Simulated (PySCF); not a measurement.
# Nonlinear optical response: SMILES C1=NC=NC(/C=C/F)=N1, C$_{5}$H$_{4}$FN$_{3}$

Geometry (Å), atoms numbered from 1 in this order:
```xyz
13

F     3.4655   -0.4698   -0.3146
C     2.1578   -0.4915   -0.4711
C     1.3325    0.1280    0.3783
C    -0.1129    0.0988    0.1972
N    -0.6234   -0.5686   -0.8499
C    -1.9423   -0.5482   -0.9446
N    -2.7744    0.0655   -0.1052
C    -2.1666    0.6955    0.8950
N    -0.8573    0.7495    1.1002
H     1.8197   -1.0544   -1.3460
H     1.7183    0.6777    1.2380
H    -2.3909   -1.0847   -1.7903
H    -2.8050    1.2191    1.6179
```

Method used: quadratic response CAM-B3LYP/aug-cc-pVDZ first hyperpolarisability, Taylor convention, gas phase (PySCF). Geometry: PBE0-D3(BJ)/def2-SVP.

**Question.** Give β for the processes computed.

**Answer.** In au, Taylor convention; the vector part is βᵢ = ⅓ Σⱼ (βᵢⱼⱼ + βⱼᵢⱼ + βⱼⱼᵢ); β∥ is 3/5 of the vector part along the dipole, the dipole points from − to +:
```tsv
process	λ (nm)	β vector norm	β∥	β HRS	depolarisation ratio
static β(0;0,0)	∞	611.2	-14.4	257.9	4.71
second harmonic β(−2ω;ω,ω)	1907	656.7	-15.4	277.2	4.70
Pockels β(−ω;ω,0)	1907	625.8	-14.7	–	–
second harmonic β(−2ω;ω,ω)	1064	781.6	-18.3	330.1	4.70
Pockels β(−ω;ω,0)	1064	660.2	-15.5	–	–
```

**Question.** Which lowest excitations, dipole and polarisabilities go with it?

**Answer.** S1 4.51 eV (f = 0.000); S2 4.74 eV (f = 0.004); S3 4.88 eV (f = 0.005); dipole 0.52 D; isotropic α 81.7 au static, 82.0 au at 1907 nm, 82.9 au at 1064 nm, 83.2 au at 953.5 nm, 87.0 au at 532 nm.

Timing: the PySCF run behind this (13 atoms in its input) took 52 s of wall time on one thread of Arm Neoverse V1, with a peak memory of 0.93 GiB. The host was shared, so the time is rough.
